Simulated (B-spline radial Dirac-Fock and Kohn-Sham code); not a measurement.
Level of theory: Dirac-Fock energy differences between relaxed states, corrected for Breit and QED terms; a radial finite-basis atomic code. Free atoms and ions in their tabulated ground configurations, energies from the vacuum level.

Question: Order these levels by binding energy, lowest first.
A. Fm 6s
B. Pu²⁺ 6p3/2
C. La²⁺ 5p1/2
D. Cd⁺ 4p3/2
E. Sm³⁺ 5p1/2
F. Yb⁴⁺ 5p1/2

Answer: B (37.48 eV), C (41.69 eV), E (58.06 eV), A (68.16 eV), F (85.18 eV), D (87.68 eV).

Question: Order these levels by binding energy, lowest first.
A. At²⁺ 4p1/2
B. Ra 4d5/2
C. Ne⁶⁺ 1s
D. Db⁺ 5s
E. Cd 3s
F. No³⁺ 4d3/2

Answer: D (589.2 eV), B (615.9 eV), E (780.9 eV), A (933.6 eV), C (1099.3 eV), F (1187.3 eV).

Values without a named source are computed, but for edge energies of neutral atoms, which are taken from tables.
